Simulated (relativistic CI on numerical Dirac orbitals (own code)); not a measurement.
**Forbidden transitions in Ds³⁶⁺**

Computed by Dirac-Coulomb-Breit CI, KLI orbitals optimised for each configuration, model QED, unscaled Slater integrals (own radial code, finite nucleus).

CI space (outside the closed core [Kr] 4d10 4f14): 5s2.5p6.5d6, 5s2.5p6.5d5.5f, 5s2.5p5.5d7, 5s2.5p4.5d8, 5s2.5p6.5d5.5g, 5s2.5p6.5d5.6s, 5s.5p6.5d7, 5s2.5p6.5d4.5f.6s, 5s2.5p6.5d5.6p, 5s2.5p6.5d4.6s2, 5p6.5d8, 5s2.5p6.5d5.6d, 5s2.5p6.5d5.7s, 5s.5p6.5d6.6s, 5s.5p6.5d5.6s2, 5p6.5d7.6s. Levels of other configurations are missing.

```tsv
λ vac (nm)	Lower	Upper	Type	A (s⁻¹)	E lower (eV)	E upper (eV)
29.145	5s2.5p6.5d6 3F_4 [1]	5s2.5p6.5d6 3F_3 [15]	M1	4.18e+04	0.0000	42.5401
30.236	5s2.5p6.5d6 5D_3 [4]	5s2.5p6.5d6 1G_4 [24]	M1	2.96e+04	31.9428	72.9489
30.746	5s2.5p6.5d6 3P_2 [2]	5s2.5p6.5d6 3F_3 [15]	M1	5.18e+04	2.2146	42.5401
30.949	5s2.5p6.5d6 3P_2 [2]	5s2.5p6.5d6 3D_2 [13]	M1	3.11e+04	2.2146	42.2753
31.766	5s2.5p6.5d6 5D_4 [5]	5s2.5p6.5d6 3F_3 [22]	M1	3.33e+04	32.4297	71.4605
32.437	5s2.5p6.5d6 5D_1 [6]	5s2.5p6.5d6 3D_1 [23]	M1	2.04e+05	33.3137	71.5370
32.898	5s2.5p6.5d6 3F_4 [1]	5s2.5p6.5d6 3D_3 [10]	M1	1.11e+05	0.0000	37.6880
32.998	5s2.5p6.5d6 3G_5 [7]	5s2.5p6.5d6 1G_4 [24]	M1	2.25e+05	35.3755	72.9489
33.216	5s2.5p6.5d6 5D_4 [5]	5s2.5p6.5d6 3H_5 [20]	M1	2.40e+04	32.4297	69.7567
33.780	5s2.5p6.5d6 5D_3 [4]	5s2.5p6.5d6 5D_3 [19]	M1	2.75e+05	31.9428	68.6463
34.234	5s2.5p6.5d6 5D_4 [5]	5s2.5p6.5d6 5D_3 [19]	M1	2.29e+05	32.4297	68.6463
34.448	5s2.5p6.5d6 3F_2 [9]	5s2.5p6.5d6 3F_2 [25]	M1	1.88e+05	37.0512	73.0434
34.557	5s2.5p6.5d6 3G_5 [7]	5s2.5p6.5d6 1I_6 [21]	M1	7.24e+04	35.3755	71.2542
34.785	5s2.5p6.5d6 5D_4 [5]	5s2.5p6.5d6 3H_4 [18]	M1	5.57e+05	32.4297	68.0726
34.951	5s2.5p6.5d6 3P_2 [2]	5s2.5p6.5d6 3D_3 [10]	M1	4.02e+04	2.2146	37.6880
34.955	5s2.5p6.5d6 3H_6 [8]	5s2.5p6.5d6 1I_6 [21]	M1	1.67e+05	35.7842	71.2542
35.048	5s2.5p6.5d6 3F_4 [1]	5s2.5p6.5d6 3G_5 [7]	M1	8.57e+04	0.0000	35.3755
35.068	5s2.5p6.5d6 3D_3 [10]	5s2.5p6.5d6 3F_2 [25]	M1	1.09e+05	37.6880	73.0434
35.162	5s2.5p6.5d6 3D_3 [10]	5s2.5p6.5d6 1G_4 [24]	M1	5.67e+04	37.6880	72.9489
35.590	5s2.5p6.5d6 3P_2 [2]	5s2.5p6.5d6 3F_2 [9]	M1	2.49e+05	2.2146	37.0512
35.952	5s2.5p6.5d6 3F_2 [9]	5s2.5p6.5d6 3D_1 [23]	M1	8.03e+04	37.0512	71.5370
36.032	5s2.5p6.5d6 3F_2 [9]	5s2.5p6.5d6 3F_3 [22]	M1	1.25e+05	37.0512	71.4605
36.062	5s2.5p6.5d6 3G_5 [7]	5s2.5p6.5d6 3H_5 [20]	M1	1.11e+05	35.3755	69.7567
36.495	5s2.5p6.5d6 3H_6 [8]	5s2.5p6.5d6 3H_5 [20]	M1	2.16e+05	35.7842	69.7567
36.695	5s2.5p6.5d6 5D_3 [4]	5s2.5p6.5d6 5D_2 [16]	M1	6.56e+05	31.9428	65.7304
36.711	5s2.5p6.5d6 3D_3 [10]	5s2.5p6.5d6 3F_3 [22]	M1	1.81e+05	37.6880	71.4605
36.887	5s2.5p6.5d6 3P_0 [3]	5s2.5p6.5d6 3P_1 [12]	M1	1.73e+05	8.1166	41.7284
37.429	5s2.5p6.5d6 5D_1 [6]	5s2.5p6.5d6 5D_0 [17]	M1	9.66e+05	33.3137	66.4386
37.919	5s2.5p6.5d6 3G_5 [7]	5s2.5p6.5d6 3H_4 [18]	M1	9.85e+04	35.3755	68.0726
38.232	5s2.5p6.5d6 3F_4 [1]	5s2.5p6.5d6 5D_4 [5]	M1	3.83e+05	0.0000	32.4297
38.247	5s2.5p6.5d6 5D_1 [6]	5s2.5p6.5d6 5D_2 [16]	M1	2.10e+05	33.3137	65.7304
38.814	5s2.5p6.5d6 3F_4 [1]	5s2.5p6.5d6 5D_3 [4]	M1	3.17e+05	0.0000	31.9428
39.242	5s2.5p6.5d6 3F_2 [9]	5s2.5p6.5d6 5D_3 [19]	M1	9.11e+04	37.0512	68.6463
39.279	5s2.5p6.5d6 3P_0 [11]	5s2.5p6.5d6 3D_1 [23]	M1	1.09e+05	39.9718	71.5370
39.868	5s2.5p6.5d6 3P_2 [2]	5s2.5p6.5d6 5D_1 [6]	M1	4.33e+05	2.2146	33.3137
40.049	5s2.5p6.5d6 3D_3 [10]	5s2.5p6.5d6 5D_3 [19]	M1	3.57e+04	37.6880	68.6463
40.772	5s2.5p6.5d6 3F_3 [15]	5s2.5p6.5d6 1G_4 [24]	M1	1.77e+04	42.5401	72.9489
40.805	5s2.5p6.5d6 3D_3 [10]	5s2.5p6.5d6 3H_4 [18]	M1	2.69e+04	37.6880	68.0726
41.593	5s2.5p6.5d6 3P_1 [12]	5s2.5p6.5d6 3D_1 [23]	M1	8.84e+04	41.7284	71.5370
41.706	5s2.5p6.5d6 3P_2 [2]	5s2.5p6.5d6 5D_3 [4]	M1	1.15e+05	2.2146	31.9428
42.371	5s2.5p6.5d6 3D_2 [13]	5s2.5p6.5d6 3D_1 [23]	M1	8.13e+04	42.2753	71.5370
42.519	5s2.5p6.5d6 1G_4 [14]	5s2.5p6.5d6 3F_3 [22]	M1	9.56e+04	42.3012	71.4605
45.158	5s2.5p6.5d6 1G_4 [14]	5s2.5p6.5d6 3H_5 [20]	M1	5.80e+04	42.3012	69.7567
47.015	5s2.5p6.5d6 3D_2 [13]	5s2.5p6.5d6 5D_3 [19]	M1	2.04e+04	42.2753	68.6463
49.206	5s2.5p6.5d6 3P_0 [3]	5s2.5p6.5d6 5D_1 [6]	M1	6.42e+04	8.1166	33.3137
```

Terms are leading LS components. Brackets give the number of a level in order of energy, since labels repeat. The list gives strong lines, with weight on those to low levels, among the lowest 200 of 2842 levels, so that lines to higher ones, which can be the strongest, are missing. Levels whose partners in the same complex of configurations lie outside the list can be far off, and so can their lines. Rates are taken at the computed energies, electric ones in the length gauge.

At this charge energies of transitions that change n are usually good to better than 1 %, and those within a shell (Δn = 0) to a few per cent. Terms inside the open d or f shell come out 10 to 20 % too wide with unscaled integrals.

Q: From the table, what is the radiative lifetime of 5s2.5p6.5d6 3D_1?

A: The listed rates from this level add up to about 5.62e+05 s⁻¹, 99 % of its decay; with all channels τ = 1.76e-06 s.

LS names give the leading component of a level, which can be under half, so a name can repeat, a term be missing and a line seem to break the LS rules.

Cost: the calculation behind this needed 3.8 s on one thread (processor not recorded).
